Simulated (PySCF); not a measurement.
Related species of one series. Method: core-valence-separated Tamm–Dancoff BHandHLYP/aug-pcX-1 (pcseg-1 on H, def2-SVPD on Si) in PySCF, non-relativistic, gas phase, PBE0-D3(BJ)/def2-SVP geometry. The energies are unshifted. One conformer each. Roots within 0.03 eV on the same or equivalent atoms are summed; «strongest» means within the roots computed.

Task: Order them by the first intense line (a tenth or more of the edge's strongest) of the carbon K edge, lowest first.
A. `[CH3:1][SiH2:2][CH:3]([SiH3:4])[SiH3:5]`
B. `[O:1]=[CH:2][NH:3][SiH2:4][CH:5]([SiH3:6])[SiH3:7]`
C. `[CH3:1][C:2](=[O:3])[SiH2:4][CH:5]([SiH3:6])[SiH3:7]`

Result: C (282.76 eV), B (284.57 eV), A (284.95 eV).

| SMILES | E (eV) | f | core hole on | site | polarised | strongest line (eV) | its f |
| --- | --- | --- | --- | --- | --- | --- | --- |
| CC(=O)[SiH2]C([SiH3])[SiH3] | 282.76 | 0.076 | C2 | carbonyl carbon | normal to the local trigonal plane (1s→π*) | 282.76 | 0.076 |
| O=CN[SiH2]C([SiH3])[SiH3] | 284.57 | 0.084 | C2 | amide carbonyl carbon | normal to the local trigonal plane (1s→π*) | 284.57 | 0.084 |
| C[SiH2]C([SiH3])[SiH3] | 284.95 | 0.007 | C3 | sp3 carbon bound to silicon | – | 286.02 | 0.034 |

The range is 2.19 eV. The lines marked π* (up to 284.57 eV) lie below the first intense lines of the neutral species whose SMILES has no multiple bond at carbon (from 284.95 eV).

Cost: 3 timed runs behind this (inputs of 17 to 19 atoms) took 15 to 35 s of wall time each, on one thread of Arm Neoverse V2. The hosts were shared, so the times are rough.
